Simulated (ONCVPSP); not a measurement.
bismuth (Bi): ONCV pseudisation with PBEsol, scalar-relativistic reference atom.

Input for ONCVPSP 4.0.1:

```
# ATOM AND REFERENCE CONFIGURATION
# atsym  z   nc   nv     iexc    psfile
  Bi 83.00   13    2  -116133      upf
#
#   n    l    f
    1    0    2.00
    2    0    2.00
    2    1    6.00
    3    0    2.00
    3    1    6.00
    3    2   10.00
    4    0    2.00
    4    1    6.00
    4    2   10.00
    4    3   14.00
    5    0    2.00
    5    1    6.00
    5    2   10.00
    6    0    2.00
    6    1    3.00
#
# PSEUDOPOTENTIAL AND OPTIMIZATION
# lmax
    1
#
#   l,   rc,      ep,       ncon, nbas, qcut
    0    1.80    0.00    4    9    3.50
    1    1.80    0.00    3    8    4.20
#
# LOCAL POTENTIAL
# lloc, lpopt,  rc(5),   dvloc0
    1    5    1.80    0.00
#
# VANDERBILT-KLEINMAN-BYLANDER PROJECTORs
# l, nproj, debl
    0    3    2.50
    1    0    2.30
#
# MODEL CORE CHARGE
# icmod, fcfact, rcfact
    3    2.50    1.00
#
# LOG DERIVATIVE ANALYSIS
# epsh1, epsh2, depsh
   -2.00    5.00    0.02
#
# OUTPUT GRID
# rlmax, drl
    6.00    0.01
#
# TEST CONFIGURATIONS
# ncnf
    4
# nvcnf
#   n    l    f
    2
    6    0    2.00
    6    1    2.00
#
    2
    6    0    2.00
    6    1    1.00
#
    2
    6    0    2.00
    6    1    0.00
#
    2
    6    0    2.00
    6    1    2.50
#
```

Command:

```bash
oncvpsp.x < Bi.dat > Bi.out
```

Resulting log (shortened: citation, most of the input echo, consistency checks and plot data are left out):

```
[... start of the log left out ...]
    4    0    2.00    -3.3150641E+01
    4    1    6.00    -2.5047887E+01
    4    2   10.00    -1.5797426E+01
    4    3   14.00    -5.6091664E+00
    5    0    2.00    -5.7992959E+00
    5    1    6.00    -3.5214776E+00
    5    2   10.00    -9.9446103E-01
    6    0    2.00    -5.3415913E-01
    6    1    3.00    -1.6895582E-01

Reference configufation results
  iterations    22
  all-electron total energy (Ha)   -2.15250694D+04

Begin loop to  construct optimized pseudo wave functions
and semi-local pseudopoentials for all angular momenta

   Wellstate for l =  0  n =  8
     eigenvalue =   1.9658
     asymptotic potential =   2.4658
     half-point radius =  3.9992

   Wellstate for l =  0  n =  9
     eigenvalue =   4.4658
     asymptotic potential =   4.9658
     half-point radius =  3.6698

Calculating optimized projector #   1

 for l=   0

    Fraction of norm inside rc  0.328945
    Optimizing pswf for qcut=   3.50 a_B^-1,  ecut=   6.14 Ha
    Residual kinetic energy error=  2.67D-03 Ha
 ERROR pspot:  first pseudo wave function has node,          program will stop
 ERROR pspot: try changing psp parameters for this l
```

The run stopped because the optimised pseudo-wave of the first projector has a node, so the radial equation cannot be inverted for a potential.

The run took about 0.29 s on one core of a shared server CPU.
